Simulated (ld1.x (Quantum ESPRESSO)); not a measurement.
curium: RRKJ pseudisation with PBEsol, fully relativistic reference atom.

The input file (ld1.x (Quantum ESPRESSO) 7.5):

```
&input
   title='Cm', zed=96., rel=2, dft='PBESOL', iswitch=3,
   config='[Rn] 5f7 6d1 7s2 7p0', rel_dist='average',
   nld=7, rlderiv=3.05, eminld=-6.0, emaxld=5.0, deld=0.02
 /
 &inputp
   pseudotype=2, tm=.false., rho0=0.02, lloc=0,
   nlcc=.true.,
   file_pseudopw='Cm.UPF', file_wfcaegen='ae.wfc', file_wfcncgen='nc.wfc', file_beta='beta', file_chi='chi'
 /
4
6P  2  1   6.00   0.00  2.80  2.80  0.0
6D  3  2   1.00   0.00  2.80  2.80  0.0
5F  4  3   7.00   0.00  1.55  1.55  0.0
6S  1  0   2.00   0.00  1.25  1.25  0.0
 &test
   configts(1)='5f7 6s2 6p6 6d1 7s2 7p0'
 /
```

Command:

```bash
ld1.x < Cm.in > Cm.out
```

Output (shortened: banner, matrices, multipoles, cross overlaps and the repeated all-electron block are left out):

```
Program LD1 v.7.5
 classical turning point too close to mesh           7           0          -1
 classical turning point too close to mesh           7           1           1
 classical turning point too close to mesh           7           1          -2
 classical turning point too close to mesh           5           3           3
 classical turning point too close to mesh           5           3          -4
 classical turning point too close to mesh           6           2           2
 classical turning point too close to mesh           6           2          -3
 classical turning point too close to mesh           7           1           1
 classical turning point too close to mesh           7           1          -2
 state nlj           6           2   1.5000000000000000       not converged
 state nlj           6           2   2.5000000000000000       not converged
 state nlj           7           1  0.50000000000000000       not converged
 state nlj           7           1   1.5000000000000000       not converged
 state nlj           5           3   2.5000000000000000       not converged
 state nlj           5           3   3.5000000000000000       not converged
 state nlj           6           2   1.5000000000000000       not converged
 state nlj           6           2   2.5000000000000000       not converged
 state nlj           7           1  0.50000000000000000       not converged
 state nlj           7           1   1.5000000000000000       not converged
     --------------------------- All-electron run ----------------------------

     Cm
     dirac relativistic calculation

     atomic number is 96.00
     dft =PBESOL   lsd =0 sic =0 latt =0  beta=0.20 tr2=1.0E-14
     Exchange-correlation= PBESOL
                           (   1   4  10   8   0   0   0)
     mesh =1295 r(mesh) = 100.54967 a.u. xmin = -7.00 dx = 0.01250
     1 Ry =  13.60569312 eV, c = 137.03599908

     n l j   nl                  e(Ry)          e(Ha)          e(eV)
     Spin orbit split results
     1 0 0.5 1S 1( 2.00)     -9452.0949     -4726.0474   -128602.3019
     2 0 0.5 2S 1( 2.00)     -1794.4724      -897.2362    -24415.0405
     2 1 0.5 2P 1( 2.00)     -1732.0782      -866.0391    -23566.1241
     2 1 1.5 2P 1( 4.00)     -1383.5349      -691.7674    -18823.9507
     3 0 0.5 3S 1( 2.00)      -459.2932      -229.6466     -6249.0022
     3 1 0.5 3P 1( 2.00)      -431.0522      -215.5261     -5864.7642
     3 1 1.5 3P 1( 4.00)      -349.8370      -174.9185     -4759.7749
     4 0 0.5 4S 1( 2.00)      -120.0840       -60.0420     -1633.8256
     4 1 0.5 4P 1( 2.00)      -107.2298       -53.6149     -1458.9361
     4 1 1.5 4P 1( 4.00)       -85.5933       -42.7966     -1164.5557
     3 2 1.5 3D 1( 4.00)      -306.1154      -153.0577     -4164.9123
     3 2 2.5 3D 1( 6.00)      -290.0638      -145.0319     -3946.5194
     5 0 0.5 5S 1( 2.00)       -27.3678       -13.6839      -372.3575
     5 1 0.5 5P 1( 2.00)       -22.2197       -11.1098      -302.3139
     5 1 1.5 5P 1( 4.00)       -16.8180        -8.4090      -228.8207
     4 2 1.5 4D 1( 4.00)       -65.4398       -32.7199      -890.3538
     4 2 2.5 4D 1( 6.00)       -61.5246       -30.7623      -837.0851
     6 0 0.5 6S 1( 2.00)        -4.0992        -2.0496       -55.7725
     5 2 1.5 5D 1( 4.00)        -9.3276        -4.6638      -126.9081
     5 2 2.5 5D 1( 6.00)        -8.5218        -4.2609      -115.9448
     4 3 2.5 4F 1( 6.00)       -34.9801       -17.4900      -475.9282
     4 3 3.5 4F 1( 8.00)       -33.9229       -16.9614      -461.5440
     6 1 0.5 6P 1( 2.00)        -2.5777        -1.2889       -35.0718
     6 1 1.5 6P 1( 4.00)        -1.7025        -0.8513       -23.1639
     5 3 2.5 5F 1( 3.00)        -0.5458        -0.2729        -7.4253
     5 3 3.5 5F 1( 4.00)        -0.4432        -0.2216        -6.0299
     6 2 1.5 6D 1( 0.40)        -0.1767        -0.0884        -2.4047
     6 2 2.5 6D 1( 0.60)        -0.1344        -0.0672        -1.8291
     7 0 0.5 7S 1( 2.00)        -0.3356        -0.1678        -4.5661
     7 1 0.5 7P 1( 0.00)        -0.1188        -0.0594        -1.6161
     7 1 1.5 7P 1( 0.00)        -0.0690        -0.0345        -0.9394
     Averaged results
     1 0     1S 1( 2.00)     -9452.0949     -4726.0474   -128602.3019
     2 0     2S 1( 2.00)     -1794.4724      -897.2362    -24415.0405
     2 1     2P 1( 6.00)     -1499.7160      -749.8580    -20404.6752
     3 0     3S 1( 2.00)      -459.2932      -229.6466     -6249.0022
     3 1     3P 1( 6.00)      -376.9087      -188.4544     -5128.1047
     4 0     4S 1( 2.00)      -120.0840       -60.0420     -1633.8256
     4 1     4P 1( 6.00)       -92.8055       -46.4027     -1262.6825
     3 2     3D 1(10.00)      -296.4845      -148.2422     -4033.8765
     5 0     5S 1( 2.00)       -27.3678       -13.6839      -372.3575
     5 1     5P 1( 6.00)       -18.6186        -9.3093      -253.3184
     4 2     4D 1(10.00)       -63.0907       -31.5453      -858.3926
     6 0     6S 1( 2.00)        -4.0992        -2.0496       -55.7725
     5 2     5D 1(10.00)        -8.8441        -4.4220      -120.3301
     4 3     4F 1(14.00)       -34.3760       -17.1880      -467.7087
     6 1     6P 1( 6.00)        -1.9943        -0.9971       -27.1332
     5 3     5F 1( 7.00)        -0.4871        -0.2436        -6.6280
     6 2     6D 1( 1.00)        -0.1514        -0.0757        -2.0594
     7 0     7S 1( 2.00)        -0.3356        -0.1678        -4.5661
     7 1     7P 1( 0.00)        -0.0856        -0.0428        -1.1650

     final scf error:  6.5E-15 reached in  38 iterations

     Etot =  -62717.750397 Ry,  -31358.875198 Ha, -853318.465263 eV

     Ekin =   78979.398502 Ry,   39489.699251 Ha, 1074569.459052 eV
     Encl = -163892.695701 Ry,  -81946.347850 Ha,-2229873.722805 eV
     Eh   =   23217.477422 Ry,   11608.738711 Ha,  315889.872893 eV
     Exc  =   -1021.930620 Ry,    -510.965310 Ha,  -13904.074403 eV

     normalization and overlap integrals

     s(1S/1S) =  1.000000  <r> =   0.0128  <r2> =    0.0002  r(max) =   0.0075
     s(2S/2S) =  1.000000  <r> =   0.0528  <r2> =    0.0034  r(max) =   0.0450
     s(2P/2P) =  1.000000  <r> =   0.0425  <r2> =    0.0023  r(max) =   0.0325
     s(2P/2P) =  1.000000  <r> =   0.0533  <r2> =    0.0035  r(max) =   0.0417
     s(3S/3S) =  1.000000  <r> =   0.1379  <r2> =    0.0219  r(max) =   0.1285
     s(3P/3P) =  1.000000  <r> =   0.1292  <r2> =    0.0196  r(max) =   0.1192
     s(3P/3P) =  1.000000  <r> =   0.1486  <r2> =    0.0257  r(max) =   0.1368
     s(4S/4S) =  1.000000  <r> =   0.2985  <r2> =    0.1007  r(max) =   0.2860
     s(4P/4P) =  1.000000  <r> =   0.2962  <r2> =    0.1000  r(max) =   0.2824
     s(4P/4P) =  1.000000  <r> =   0.3338  <r2> =    0.1266  r(max) =   0.3161
     s(3D/3D) =  1.000000  <r> =   0.1278  <r2> =    0.0192  r(max) =   0.1052
     s(3D/3D) =  1.000000  <r> =   0.1334  <r2> =    0.0208  r(max) =   0.1106
     s(5S/5S) =  1.000000  <r> =   0.6134  <r2> =    0.4208  r(max) =   0.5831
     s(5P/5P) =  1.000000  <r> =   0.6349  <r2> =    0.4529  r(max) =   0.5979
     s(5P/5P) =  1.000000  <r> =   0.7148  <r2> =    0.5736  r(max) =   0.6691
     s(4D/4D) =  1.000000  <r> =   0.3288  <r2> =    0.1245  r(max) =   0.3044
     s(4D/4D) =  1.000000  <r> =   0.3398  <r2> =    0.1328  r(max) =   0.3121
     s(6S/6S) =  1.000000  <r> =   1.3463  <r2> =    2.0258  r(max) =   1.2345
     s(5D/5D) =  1.000000  <r> =   0.7895  <r2> =    0.7079  r(max) =   0.7212
     s(5D/5D) =  1.000000  <r> =   0.8172  <r2> =    0.7584  r(max) =   0.7395
     s(4F/4F) =  1.000000  <r> =   0.3250  <r2> =    0.1232  r(max) =   0.2653
     s(4F/4F) =  1.000000  <r> =   0.3304  <r2> =    0.1272  r(max) =   0.2686
     s(6P/6P) =  1.000000  <r> =   1.5013  <r2> =    2.5368  r(max) =   1.3474
     s(6P/6P) =  1.000000  <r> =   1.7587  <r2> =    3.4924  r(max) =   1.5460
     s(5F/5F) =  1.000000  <r> =   1.2150  <r2> =    1.8232  r(max) =   0.9145
     s(5F/5F) =  1.000000  <r> =   1.2567  <r2> =    1.9668  r(max) =   0.9260
     s(6D/6D) =  1.000000  <r> =   3.0294  <r2> =   11.1577  r(max) =   2.1666
     s(6D/6D) =  1.000000  <r> =   3.3059  <r2> =   13.3927  r(max) =   2.3353
     s(7S/7S) =  1.000000  <r> =   3.8104  <r2> =   16.4503  r(max) =   3.2322
     s(7P/7P) =  1.000000  <r> =   5.1165  <r2> =   30.2386  r(max) =   4.1502
     s(7P/7P) =  1.000000  <r> =   6.2255  <r2> =   45.0095  r(max) =   4.9439

     ------------------------ End of All-electron run ------------------------

     --------------------- Generating NC pseudopotential ---------------------

      Generating local pot.: lloc=0, matching radius rcloc =   1.2500

      Computing core charge for nlcc:

       r > 0.95 : true rho core
       r < 0.95 : rho core = a sin(br)/r    a=  36.65  b=   2.76

      Integrated core pseudo-charge :  18.90

     Fully relativistic calculation: |psi|^2

     Wfc 6P LC norm =  0.99971779 SC norm =  0.00028217 missing  0.00000004

     Wfc 6P LC norm =  0.99979488 SC norm =  0.00020470 missing  0.00000042

     Wfc 6D LC norm =  0.99993091 SC norm =  0.00006901 missing  0.00000008

     Wfc 6D LC norm =  0.99994224 SC norm =  0.00005331 missing  0.00000445

     Wfc 5F LC norm =  0.99957966 SC norm =  0.00042034 missing  0.00000000

     Wfc 5F LC norm =  0.99960106 SC norm =  0.00039861 missing  0.00000033

      Wfc   6P  rcut= 2.817  Estimated cut-off energy=       23.76 Ry
      This function has    0 nodes for 0 < r <    2.817

      Wfc   6P  rcut= 2.817  Estimated cut-off energy=       23.33 Ry
      This function has    0 nodes for 0 < r <    2.817

      Wfc   6D  rcut= 2.817  Estimated cut-off energy=       29.27 Ry
      This function has    0 nodes for 0 < r <    2.817

      Wfc   6D  rcut= 2.817  Estimated cut-off energy=       29.16 Ry
      This function has    0 nodes for 0 < r <    2.817

      Wfc   5F  rcut= 1.546  Estimated cut-off energy=      124.36 Ry
      This function has    0 nodes for 0 < r <    1.546

      Wfc   5F  rcut= 1.546  Estimated cut-off energy=      124.21 Ry
      This function has    0 nodes for 0 < r <    1.546

     ------------------- End of pseudopotential generation -------------------

 classical turning point too close to mesh           7           0          -1
 classical turning point too close to mesh           7           1           1
 classical turning point too close to mesh           7           1          -2
 classical turning point too close to mesh           5           3           3
 classical turning point too close to mesh           5           3          -4
 classical turning point too close to mesh           6           2           2
 classical turning point too close to mesh           6           2          -3
 classical turning point too close to mesh           7           1           1
 classical turning point too close to mesh           7           1          -2
 state nlj           6           2   1.5000000000000000       not converged
 state nlj           6           2   2.5000000000000000       not converged
 state nlj           7           1  0.50000000000000000       not converged
 state nlj           7           1   1.5000000000000000       not converged
 state nlj           5           3   2.5000000000000000       not converged
 state nlj           5           3   3.5000000000000000       not converged
 state nlj           6           2   1.5000000000000000       not converged
 state nlj           6           2   2.5000000000000000       not converged
 state nlj           7           1  0.50000000000000000       not converged
 state nlj           7           1   1.5000000000000000       not converged
     Computing logarithmic derivative in   3.05543
     Computing logarithmic derivative in   3.05543
     Computing the partial wave expansion
       no projector for channel:   0
     R is outside the sphere for l=    1 j= 0.50
     R is outside the sphere for l=    1 j= 1.50
     R is outside the sphere for l=    2 j= 1.50
     R is outside the sphere for l=    2 j= 2.50
     R is outside the sphere for l=    3 j= 2.50
     R is outside the sphere for l=    3 j= 3.50

     ---------------------- Testing the pseudopotential ----------------------

     Cm
     dirac relativistic calculation

     atomic number is 96.00   valence charge is 18.00
     dft =PBESOL   lsd =0 sic =0 latt =0  beta=0.20 tr2=1.0E-14
     mesh =1295 r(mesh) = 100.54967 xmin = -7.00 dx = 0.01250

     n l  j  nl             e AE (Ry)       e PS (Ry)    De AE-PS (Ry)
     4 3 2.5 5F   1( 3.00)       -0.54575       -0.54574       -0.00001
     4 3 3.5 5F   1( 4.00)       -0.44319       -0.44320        0.00001
     1 0 0.5 6S   1( 2.00)       -4.09920       -4.09926        0.00005
     2 1 0.5 6P   1( 2.00)       -2.57773       -2.57773       -0.00000
     2 1 1.5 6P   1( 4.00)       -1.70252       -1.70252       -0.00000
     3 2 1.5 6D   1( 0.40)       -0.17674       -0.17674       -0.00000
     3 2 2.5 6D   1( 0.60)       -0.13444       -0.13444        0.00000
     2 0 0.5 7S   1( 2.00)       -0.33560       -0.34271        0.00711  !
     3 1 0.5 7P   1( 0.00)       -0.11878       -0.12195        0.00317
     3 1 1.5 7P   1( 0.00)       -0.06904       -0.07205        0.00301

     eps = 3.8E-15  iter = 15

     Etot =  -62717.750397 Ry,  -31358.875198 Ha, -853318.465263 eV
     Etotps =  -233.800854 Ry,    -116.900427 Ha,   -3181.022676 eV

     Ekin =     115.216245 Ry,      57.608122 Ha,    1567.596871 eV
     Encl =    -392.436491 Ry,    -196.218245 Ha,   -5339.370461 eV
     Ehrt =     173.552923 Ry,      86.776462 Ha,    2361.307813 eV
     Ecxc =     -67.370366 Ry,     -33.685183 Ha,    -916.620528 eV
     (Ecc =     -39.710710 Ry,     -19.855355 Ha,    -540.291735 eV)
     Epseu=     -62.763166 Ry,     -31.381583 Ha,    -853.936371 eV

     ---------------------- End of pseudopotential test ----------------------
```

A Bessel basis up to 400 Ry misses an occupied level by 0.82 Ry, so cutoffs and ghosts were not judged. ld1.x takes every shell without a wave as core, so the model core holds the 7s electrons as well and exchange and correlation see them twice. This cancels in the reference configuration, but the file is broken for other ones, and its errors say nothing about a proper core correction.

Generation and configuration tests took about 3.4 s on one core of a shared server CPU.
